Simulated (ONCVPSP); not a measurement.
actinium: ONCV pseudisation with BLYP, scalar-relativistic reference atom.

ONCVPSP 4.0.1 input, shortened (lines: element, Z, core and valence counts, functional; n l f; lmax; l rc ep ncon nbas qcut; lloc lpopt rc5 dvloc0; l nproj debl; icmod fcfact rcfact), BLYP, scalar-relativistic:

```
  Ac 89.00   13    5  -106131      upf
    1    0    2.00
    2    0    2.00
    2    1    6.00
    3    0    2.00
    3    1    6.00
    3    2   10.00
    4    0    2.00
    4    1    6.00
    4    2   10.00
    4    3   14.00
    5    0    2.00
    5    1    6.00
    5    2   10.00
    6    0    2.00
    6    1    6.00
    6    2    1.00
    7    0    1.00
    7    1    1.00
    3
    0    2.75    0.00    4    8    4.30
    1    3.90    0.00    5    8    3.20
    2    4.00    0.00    4    9    3.50
    3    4.05    0.20    4    8    2.80
    4    5    2.55    2.00
    0    2    2.50
    1    2    2.80
    2    2    0.30
    3    1    2.60
    3    5.00    1.00
```

In the f channel the program set the typed energies aside and used -0.035 Ha.

All-electron outer shells of the reference configuration (BLYP, scalar-relativistic, ld1.x):

```csv
shell,level (eV),outermost node (bohr),outermost maximum (bohr)
5d,-81.13,0.45,0.86
6s,-41.70,0.83,1.45
6p,-21.16,0.95,1.75
7s,-4.57,1.90,3.67
6d,-3.04,1.17,2.62
7p,-1.60,2.39,5.14
```

**Question.** Does the generator finish with these settings?

**Answer.** Yes, a potential is produced and its reference levels are reproduced.

**Question.** Estimate the cutoffs (Ha) at which the residual kinetic energy of the hardest occupied pseudo-wave falls to 1 and 0.1 mHa per electron.

**Answer.** 6.2 Ha and 8.0 Ha. The cutoffs count occupied waves only; projector 1 of the f channel, the hardest unoccupied one, needs 16 Ha at the loose tolerance.

**Question.** What does a ghost test show?

**Answer.** No bound ghost flagged; no localised positive-energy state flagged.

**Question.** Tests: 6s2 6p6 6d1 7s2 7p0; 6s2 6p6 6d1 7s1 7p0; 6s2 6p6 6d1 7s0 7p0; 6s1 6p6 6d1 7s2 7p0. Which has the largest error in its energy relative to the reference configuration, and how large is it?

**Answer.** 6s1 6p6 6d1 7s2 7p0, with -206 meV (all-electron minus pseudo) on +42.46 eV.

The ONCVPSP run behind this took 8 s on one thread (processor not recorded).
